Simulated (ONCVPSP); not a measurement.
## Plane-wave convergence, ONCV potential for radium

ONCVPSP 4.0.1 input, shortened (lines: element, Z, core and valence counts, functional; n l f; lmax; l rc ep ncon nbas qcut; lloc lpopt rc5 dvloc0; l nproj debl; icmod fcfact rcfact), PBEsol, scalar-relativistic:

```
  Ra 88.00   13    3  -116133      upf
    1    0    2.00
    2    0    2.00
    2    1    6.00
    3    0    2.00
    3    1    6.00
    3    2   10.00
    4    0    2.00
    4    1    6.00
    4    2   10.00
    4    3   14.00
    5    0    2.00
    5    1    6.00
    5    2   10.00
    6    0    2.00
    6    1    6.00
    7    0    2.00
    2
    0    2.50    0.00    3    7    5.20
    1    2.25    0.00    3    6    3.50
    2    2.00    0.09    4    8    4.10
    2    5    2.00    0.00
    0    2    3.80
    1    1    3.80
    2    0    2.90
    1    0.45    0.00
```

Question: For each optimised wave give the share of its norm inside rc, the residual kinetic energy above qcut (Ha) and the cutoffs (Ha) for errors of 10, 1, 0.1 and 0.01 mHa per electron.

Answer:

```
         wave  norm inside rc  residual KE  10 mHa  1 mHa  0.1 mHa  0.01 mHa
           6s           0.927      5.1e-07     6.5    8.7     10.4      11.7
           7s           0.056      2.4e-07     4.8    7.8      9.8      11.3
           6p           0.635      1.8e-03     2.7    9.7     23.8      49.8
d projector 1           0.174      3.8e-03     2.9   43.2     59.3      80.3
```

The occupied waves need 9.7 Ha and 24 Ha for 1 and 0.1 mHa. The cutoffs count occupied waves only; projector 1 of the d channel, the hardest unoccupied one, needs 43 Ha at the loose tolerance.

The ONCVPSP run behind this took 4.3 s on one thread (processor not recorded).
